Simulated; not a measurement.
Reactions of `[NH2][Sc]([OH])[OH]`.

Computed with an electronic-structure code on PBE0-D4/def2-TZVP structures; ΔE is electronic, products minus reactants. CBS: MP2 limit from def2 TZ/QZ plus the TZ coupled-cluster correction, frozen cores. This one scheme is used for every species. Functionals use def2-TZVPP. For Sc outer-core shells are correlated without core-valence functions, which leaves a few kJ/mol of doubt a bond. Scalar relativity is left out up to krypton. Each species was taken in one conformer, which may not be the lowest.

```
                                                            reaction  PBE0-D4 (kcal/mol)  CCSD/CBS(def2) (kcal/mol)  B97M-V (kcal/mol)  B2PLYP (kcal/mol)
`[NH2][Sc]([OH])[OH]` + `O[SiH3]` → `[NH2][Sc]([OH])[O][SiH3]` + H₂O                -6.7                       -7.7               -6.9               -6.2
            `[NH2][Sc]([OH])[OH]` + H–F → `[NH2][Sc]([OH])[F]` + H₂O               -14.4                      -12.4              -15.4              -14.1
           `[NH2][Sc]([OH])[OH]` + HCl → `[NH2][Sc]([OH])[Cl]` + H₂O               -14.2                      -13.0              -14.1              -12.5
            `[NH2][Sc]([OH])[OH]` + H₂O → `[OH][Sc]([OH])[OH]` + NH₃               -15.6                      -16.0              -16.7              -16.8
            `[NH2][Sc]([OH])[OH]` + HCl → `[OH][Sc]([OH])[Cl]` + NH₃               -29.9                      -29.4              -31.0              -29.5
 `[NH2][Sc]([OH])[OH]` + `O[SiH3]` → `[OH][Sc]([OH])[O][SiH3]` + NH₃               -22.6                      -24.2              -24.0              -23.4
           `[NH2][Sc]([OH])[OH]` + CH₄ → `[CH3][Sc]([OH])[OH]` + NH₃                30.1                       29.5               31.1               31.9
          `[NH2][Sc]([OH])[OH]` + NH₃ → `[NH2][Sc]([NH2])[OH]` + H₂O                17.7                       18.0               19.0               19.0
         `[NH2][Sc]([OH])[OH]` + CH₃OH → `C[O][Sc]([NH2])[OH]` + H₂O                -1.6                       -1.8               -1.6               -1.4
             `[NH2][Sc]([OH])[OH]` + H–F → `[OH][Sc]([OH])[F]` + NH₃               -30.0                      -28.8              -32.2              -31.1
```

(1) Give the CCSD(T)/CBS values in the same order. (Best estimate.)

Largest T1 diagnostic: 0.016, for `[OH][Sc]([OH])[F]`.

Answers

(1) The program gave: -7.8, -12.2, -12.9, -15.7, -29.1, -24.0, 29.7, 17.9, -2.1, -28.4 kcal/mol.

Wall-clock times of runs on species here (2 to 11 atoms): PBE0-D4/def2-TZVPP single point (18 runs), 0.15 to 3.4 s each on 2 to 4 threads, plus one NVIDIA H100 GPU for 2 of the runs; B97M-V/def2-TZVPP single point (18 runs), 0.45 to 10 s each on 2 to 4 threads, plus one NVIDIA H100 GPU for 2 of the runs; PBE0-D4/def2-TZVP relaxation (18 runs), 0.65 to 46 s each on 2 to 4 threads, plus one NVIDIA H100 GPU for 2 of the runs; PBE0-D4/def2-TZVP vibrational analysis (18 runs), 0.8 s to 2.5 min each on 2 to 4 threads, plus one NVIDIA H100 GPU for 2 of the runs. They ran on various AMD EPYC and Arm Neoverse processors (where recorded). Some hosts and some GPUs were shared with other jobs. The program was a development build.
